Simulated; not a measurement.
One start relaxed at several levels (unnamed code in def2-TZVP with def2 ECPs; no orbitals frozen; the program runs unrestricted): RuH2, multiplicity 7.

```xyz
3

Ru    -0.0203     0.0023    -0.3025
H      1.7214    -0.0338     0.1134
H     -1.7011     0.0315     0.1891
```
Charge 0, spin multiplicity 7.

MP2 started from a stationary point reached with r2SCANh/def2-TZVP with def2 ECPs; CCSD(T) started from a stationary point reached with r2SCANh/def2-TZVP with def2 ECPs. Bonds are judged by distance (1.2 times the sum of covalent radii, 1.32 for bridging hydrogen, 1.5 where pieces are held stiffly; atoms across a flat four-ring of two O, N, S or halogen bridges, and doubly bridged s-block atoms, are not joined).

The multiplicity alone is fixed; the levels may sit in different spatial states.

```
level      first stationary point  lowering from it (kcal/mol)        final structure  point group  Ru–H bonds (Å)  lowest mode (cm⁻¹)  rough cost (core-s, shared machine)
---------  ----------------------  ---------------------------  ---------------------  -----------  --------------  ------------------  -----------------------------------
r2SCANh                   minimum                          0.0  same bonds, bent, 83°          C2v           1.774                 400                                   20
CAM-B3LYP                 minimum                          0.0  same bonds, bent, 87°          C2v           1.777                 407                                   20
MP2                       minimum                          0.0  same bonds, bent, 84°          C2v           1.729                 493         9 (from a pre-relaxed start)
CCSD(T)                   minimum                          0.0  same bonds, bent, 88°          C2v           1.748                 466       100 (from a pre-relaxed start)
```

Spin–orbit coupling is left out, which matters for heavy atoms.
r2SCANh: At this level the state lies 76.1 kcal/mol above the end found at multiplicity 3.
r2SCANh, CAM-B3LYP: At the end point <S²> = 12.00.
CAM-B3LYP: At this level the state lies 88.1 kcal/mol above the end found at multiplicity 3.
MP2: At this level the state lies 68.1 kcal/mol above the end found at multiplicity 3.
MP2, CCSD(T): At the end point <S²> of the reference = 12.01.
CCSD(T): At this level the state lies 68.1 kcal/mol above the end found at multiplicity 3, a state with doubts of its own.
CCSD(T): Frozen orbitals beyond the core potentials: 0.
